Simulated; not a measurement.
Reactions of CH8O2Si2, SMILES `OC[SiH](O)[SiH3]`.

Computed with an electronic-structure code on PBE0-D4/def2-TZVP structures; ΔE is electronic, products minus reactants. CBS: MP2 limit from def2 TZ/QZ plus the TZ coupled-cluster correction, frozen cores. This one scheme is used for every species. Functionals use def2-TZVPP. B3LYP here is the variant with VWN-RPA as its local correlation; programs differ in this. For Ga outer-core shells are correlated without core-valence functions, which leaves a few kJ/mol of doubt a bond. Scalar relativity is left out up to krypton. One conformer a species, not always the lowest. Close contacts that the SMILES don't draw, and that count in the energies: Ga···S 2.62 Å in `S[CH2][GaH2]`.

```json
{"reaction": "`OC[SiH](O)[SiH3]` + `BC` → `BC[SiH3]` + `OC[SiH2]O`", "r2SCAN-D4 (kJ/mol)": "-14", "PBE-D4 (kJ/mol)": "-5", "B3LYP-D4 (kJ/mol)": "-14", "MP2/CBS(def2) (kJ/mol)": "-27", "CCSD(T)/CBS(def2) (kJ/mol)": "-20"}
{"reaction": "`OC[SiH](O)[SiH3]` → `C[SiH](O)[SiH2]O`", "r2SCAN-D4 (kJ/mol)": "-193", "PBE-D4 (kJ/mol)": "-179", "B3LYP-D4 (kJ/mol)": "-191", "MP2/CBS(def2) (kJ/mol)": "-208", "CCSD(T)/CBS(def2) (kJ/mol)": "-197"}
{"reaction": "`OC[SiH](O)[SiH3]` + `OC(O)F` → `OC(O)[SiH3]` + `OC[SiH](O)F`", "r2SCAN-D4 (kJ/mol)": "-150", "PBE-D4 (kJ/mol)": "-136", "B3LYP-D4 (kJ/mol)": "-158", "MP2/CBS(def2) (kJ/mol)": "-178", "CCSD(T)/CBS(def2) (kJ/mol)": "-166"}
{"reaction": "`OC[SiH](O)[SiH3]` + `S[CH2][GaH2]` → `[SiH3][CH2][GaH2]` + `OC[SiH](O)S`", "r2SCAN-D4 (kJ/mol)": "-128", "PBE-D4 (kJ/mol)": "-115", "B3LYP-D4 (kJ/mol)": "-131", "MP2/CBS(def2) (kJ/mol)": "-144", "CCSD(T)/CBS(def2) (kJ/mol)": "-134"}
{"reaction": "`OC[SiH](O)[SiH3]` → `O[SiH2]C[SiH2]O`", "r2SCAN-D4 (kJ/mol)": "-225", "PBE-D4 (kJ/mol)": "-201", "B3LYP-D4 (kJ/mol)": "-223", "MP2/CBS(def2) (kJ/mol)": "-252", "CCSD(T)/CBS(def2) (kJ/mol)": "-234"}
{"reaction": "`OC[SiH](O)[SiH3]` + `CCCCCCC` → `CCCCCCCCO` + `O[SiH2][SiH3]`", "r2SCAN-D4 (kJ/mol)": "24", "PBE-D4 (kJ/mol)": "26", "B3LYP-D4 (kJ/mol)": "23", "MP2/CBS(def2) (kJ/mol)": "19", "CCSD(T)/CBS(def2) (kJ/mol)": "18"}
{"reaction": "`OC[SiH](O)[SiH3]` + `C[Si](F)(F)[O][AlH2]` → `O[SiH]([SiH3])[O][AlH2]` + `C[Si](F)(F)CO`", "r2SCAN-D4 (kJ/mol)": "15", "PBE-D4 (kJ/mol)": "13", "B3LYP-D4 (kJ/mol)": "11", "MP2/CBS(def2) (kJ/mol)": "13", "CCSD(T)/CBS(def2) (kJ/mol)": "14"}
{"reaction": "`OC[SiH](O)[SiH3]` + `BOCO` → `BO[SiH](O)[SiH3]` + `OCCO`", "r2SCAN-D4 (kJ/mol)": "-144", "PBE-D4 (kJ/mol)": "-130", "B3LYP-D4 (kJ/mol)": "-145", "MP2/CBS(def2) (kJ/mol)": "-158", "CCSD(T)/CBS(def2) (kJ/mol)": "-153"}
{"reaction": "`OC[SiH](O)[SiH3]` + `O=CSS` → `O=C[SiH](O)CO` + `[SiH3]SS`", "r2SCAN-D4 (kJ/mol)": "-26", "PBE-D4 (kJ/mol)": "-17", "B3LYP-D4 (kJ/mol)": "-35", "MP2/CBS(def2) (kJ/mol)": "-49", "CCSD(T)/CBS(def2) (kJ/mol)": "-46"}
{"reaction": "`OC[SiH](O)[SiH3]` + `O=C[SiH]1NCN1` → `[SiH3][SiH]1NCN1` + `O=C[SiH](O)CO`", "r2SCAN-D4 (kJ/mol)": "-5", "PBE-D4 (kJ/mol)": "-4", "B3LYP-D4 (kJ/mol)": "-5", "MP2/CBS(def2) (kJ/mol)": "-5", "CCSD(T)/CBS(def2) (kJ/mol)": "-4"}
```

Largest T1 diagnostic: 0.017, for `O=CSS`.

Wall times of runs on species here (6 to 27 atoms): PBE-D4/def2-TZVPP single point (26 runs), 1.3 to 12 s each on 2 to 5 threads, plus one NVIDIA H100 GPU for 3 of the runs; PBE0-D4/def2-TZVPP single point (26 runs), 1.3 to 12 s each on 2 to 5 threads, plus one NVIDIA H100 GPU for 3 of the runs; B3LYP-D4/def2-TZVPP single point (26 runs), 2.4 to 13 s each on 2 to 5 threads, plus one NVIDIA H100 GPU for 3 of the runs; PBE0-D4/def2-TZVP relaxation (26 runs), 12 s to 3.8 min each on 2 to 5 threads, plus one NVIDIA H100 GPU for 3 of the runs; PBE0-D4/def2-TZVP vibrational analysis (14 runs), 38 s to 3.4 min each on 2 to 4 threads; CCSD(T)/def2-TZVPP single point (26 runs), 2.4 s to 11 min each on 2 to 5 threads, plus one NVIDIA H100 GPU for 5 of the runs. They ran on various AMD EPYC, Arm Neoverse and Intel Xeon processors (where recorded). Some hosts and some GPUs were shared, and the program was a development build.
